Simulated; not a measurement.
`C[CH2][In]([Cl])[Cl]` + H–F → `C[CH2][In]([F])[Cl]` + HCl at 600 K and 1 bar (ligand exchange at the In–Cl bond).

Program: an electronic-structure code. Geometries: PBE0-D4/def2-TZVP. ΔE: electronic, gas phase. CBS: MP2 limit from def2 TZ/QZ plus the TZ coupled-cluster correction, frozen cores. This one scheme is used for every species. def2 core potentials past Kr. For In outer-core shells are correlated without core-valence functions, which leaves a few kJ/mol of doubt a bond. Each species was taken in one conformer, which may not be the lowest.

```json
{"species": "`C[CH2][In]([Cl])[Cl]`", "CCSD(T)/CBS energy (Eh)": "-1188.59496", "H − E (kJ/mol)": "239.9", "S (J/(mol·K))": "497.9"}
{"species": "H–F", "CCSD(T)/CBS energy (Eh)": "-100.39570", "H − E (kJ/mol)": "42.3", "S (J/(mol·K))": "194.0"}
{"species": "`C[CH2][In]([F])[Cl]`", "CCSD(T)/CBS energy (Eh)": "-828.58684", "H − E (kJ/mol)": "240.6", "S (J/(mol·K))": "486.9"}
{"species": "HCl", "CCSD(T)/CBS energy (Eh)": "-460.38127", "H − E (kJ/mol)": "35.4", "S (J/(mol·K))": "207.2"}
```

H − E and S are ideal-gas, rigid-rotor, harmonic terms from PBE0-D4/def2-TZVP, for one conformer and one mirror image of each species. 1 Eh = 2625.50 kJ/mol, R = 8.31446 J/(mol·K).

**Question.** By hand: ΔE, ΔH, ΔS and ΔG.

**Answer.** ΔE = (-828.58684) + (-460.38127) − (-1188.59496) − (-100.39570) = 0.02255 Eh = 59.2 kJ/mol. Δ(H − E) = 240.6 + 35.4 − 239.9 − 42.3 = -6.2, so ΔH = 53.0 kJ/mol. ΔS = 486.9 + 207.2 − 497.9 − 194.0 = 2.2 J/(mol·K). ΔG = 53.0 − 600 × (2.2)/1000 = 51.7 kJ/mol.

**Question.** By hand: the equilibrium constant, and the temperature at which ΔG would vanish if ΔH and ΔS stayed fixed.

**Answer.** log₁₀ K = −ΔG/(RT ln 10) = -4.5. ΔG = 0 at ΔH/ΔS = 24091 K, far beyond where these terms or the molecules hold.

The number of gas molecules stays the same, so ΔS is small and ΔH decides. A doubt of 5 kJ/mol in ΔE shifts log₁₀ K by 0.4 here. Other conformers and mirror images would add mixing entropy, several J/(mol·K) or more a flexible species. Modes under 60 cm⁻¹, often nearly free rotors, make the harmonic entropy too high. These are equilibria of isolated gas molecules and say nothing of rates. Largest T1 diagnostic: 0.013 (customary marks: 0.02 for closed shells, 0.045 for open ones).

Wall-clock times of runs on species here (2 to 10 atoms): PBE0-D4/def2-TZVP relaxation (4 runs), 0.65 to 91 s each on 2 to 4 threads, plus one NVIDIA H100 GPU for one of the runs; PBE0-D4/def2-TZVP vibrational analysis (4 runs), 1.2 s to 3.2 min each on 2 to 4 threads, plus one NVIDIA H100 GPU for one of the runs. They ran on AMD EPYC 7R13 or Arm Neoverse V2 (where recorded). Some hosts and some GPUs were shared, so the times are rough. The program was a development build.
